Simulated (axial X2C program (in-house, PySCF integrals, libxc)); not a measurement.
**Ω levels of SCmS²⁺ from open-shell CI on f(δφ)4 f(π)0**

Calculated with an in-house all-electron X2C program for linear molecules (integrals from PySCF): two-component X2C with atomic mean-field Coulomb and Gaunt terms, basis S dyall-v3z, Cm dyall-v3z (cores contracted in-house). Orbitals come from Hartree–Fock averaged over the configuration Cm f(δφ)4 f(π)0; CI then distributes these electrons over the f(δφ), f(π) shells of Cm.

S–Cm–S held linear, both bonds 2.190 Å (near the minimum of the configuration average).

Active spinors (ω > 0):

```tsv
shell	ω	ε (eV)	character
f(δφ)	3/2	-20.16	93% Cm f, 6% S p
f(δφ)	5/2	-20.02	100% Cm f
f(δφ)	7/2	-18.32	100% Cm f
f(δφ)	5/2	-18.25	100% Cm f
f(π)	3/2	-9.83	79% Cm f, 14% S p, 4% Cm p
f(π)	1/2	-9.30	71% Cm f, 16% S p, 6% Cm p
```

Lowest levels of this model:

```tsv
Ω	energy (cm⁻¹)	g∥	configuration
0	0	0.00	100% f(δφ)4
1	5802	3.74	99% f(δφ)4
2	9486	7.51	99% f(δφ)4
5	16438	10.66	99% f(δφ)4
0	17193	0.00	95% f(δφ)4
6	18473	12.97	99% f(δφ)4
0	18742	0.00	84% f(δφ)4 + 16% f(δφ)3 f(π)1
4	19344	7.92	95% f(δφ)4 + 5% f(δφ)3 f(π)1
5	22391	11.26	94% f(δφ)4 + 5% f(δφ)3 f(π)1
0	24357	0.00	92% f(δφ)4 + 8% f(δφ)3 f(π)1
1	25094	3.74	91% f(δφ)4 + 9% f(δφ)3 f(π)1
4	26218	7.12	97% f(δφ)4
10	26570	20.46	100% f(δφ)4
6	27086	13.23	99% f(δφ)4
1	27127	3.11	92% f(δφ)4 + 7% f(δφ)3 f(π)1
5	27555	9.51	94% f(δφ)4 + 6% f(δφ)3 f(π)1
```

g∥ is the magnitude of 2⟨Lz + ge Sz⟩ for the +Ω component.

This point took 16 s on 1 thread of Arm Neoverse N1, on a shared host.

Dynamic correlation is missing, so gaps between terms are too wide and other configurations may lie lower; the lowest level listed is that of this model, not necessarily the ground state. At most 6 roots were kept for each Ω > 0 (twice that for Ω = 0) within 3.5 eV of the lowest, so higher up levels can be missing between those listed; levels with Ω > 0 are doubly degenerate and listed once, Ω = 0 levels singly. States that fill the shells left empty in the average are placed too high. Along the bond the averaged SCF switches between close solutions, so this one may not be the lowest. The molecule was held linear; bending was not examined.
